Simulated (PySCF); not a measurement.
# Spinor energies of Db⁷³⁺ (dubnium, charge +73)

Start: [Ar] 3d10 4s2 4p2; 4p1/2 filled at m_j = -1/2, +1/2. Calculated with PySCF 2.14 in an even-tempered Gaussian basis (15 s from 16 bohr⁻², ratio 2.8; 14 p from 20 bohr⁻², ratio 2.8; 8 d from 36 bohr⁻², ratio 2.8; 4 f from 81 bohr⁻², ratio 3): generalised Hartree-Fock with the X2C-1e Hamiltonian and a Gaussian nucleus; one run each with spin-orbit coupling (SO) switched off, then screened by Boettger's factors.

| spinor shell | electrons | ε, spin-free (eV) | ε, screened SO (eV) | weight of nominal j (screened SO) | rms radius, screened SO (bohr) |
| --- | --- | --- | --- | --- | --- |
| 1s1/2 | 2 | -167007.2 | -166793.9 | 1.000 | 0.0123 |
| 2s1/2 | 2 | -37157.5 | -37081.9 | 1.000 | 0.0499 |
| 2p1/2 | 2 | -30333.7 | -36096.5 | 1.000 | 0.0411 |
| 2p3/2 | 4 | -30333.7 | -28506.8 | 1.000 | 0.0525 |
| 3s1/2 | 2 | -13292.1 | -13261.2 | 1.000 | 0.127 |
| 3p1/2 | 2 | -11405.2 | -12831.4 | 1.000 | 0.119 |
| 3p3/2 | 4 | -11405.2 | -10923.4 | 1.000 | 0.140 |
| 3d3/2 | 4 | -10100.5 | -10299.5 | 1.000 | 0.120 |
| 3d5/2 | 6 | -10100.5 | -9940.9 | 1.000 | 0.125 |
| 4s1/2 | 2 | -6441.1 | -6431.0 | 1.000 | 0.263 |
| 4p1/2 | 2 | -5788.3 | -6260.6 | 1.000 | 0.254 |

| quantity | spin-free | screened SO |
| --- | --- | --- |
| E (hartree) | -34352.81572 | -34598.81709 |
| M_J | 0 | 0 |
| ⟨J²⟩ | 2.000 | 0.000 |
| ⟨L²⟩ | 2.000 | 1.527 |
| ⟨S²⟩ | 2.000 | 1.527 |

Breit and QED terms are absent; they matter most for the inner s and p1/2 levels.

Densities and radii are taken from the X2C orbitals without a picture-change correction, which distorts them close to the nucleus.

Without spin-orbit coupling the j labels of p, d and f shells carry no meaning; the spin-free column gives the mean over the occupied spinors of each nl shell.

Of two timed runs behind this, the shorter needed 8.8 s of wall time and the longer 16 s, on one thread of Arm Neoverse V1. The hosts were shared, so the times are rough. Work shared with other runs, such as the integrals, isn't counted.
